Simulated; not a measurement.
Al(F)(NCO)(OH) (CHAlFNO2), SMILES O=C=[N][Al]([OH])[F].

The structure is a stationary point at B3LYP-D3(BJ)/def2-SVP. The structure was generated by enumeration; whether it is a known compound was not checked. The values are those of a single conformer.

Two levels are set side by side: PBE/def2-SVPD and PBE0/def2-SVPD. Energy differences of separate SCF runs at the same geometry; the states with an electron removed or added have multiplicity 2 and 2. Differences are taken from unrounded values.

```tsv
quantity	PBE0	PBE	PBE minus PBE0
vertical ionisation energy (eV)	11.43	10.96	-0.48
vertical singlet–triplet gap (eV)	6.33	6.04	-0.29
```
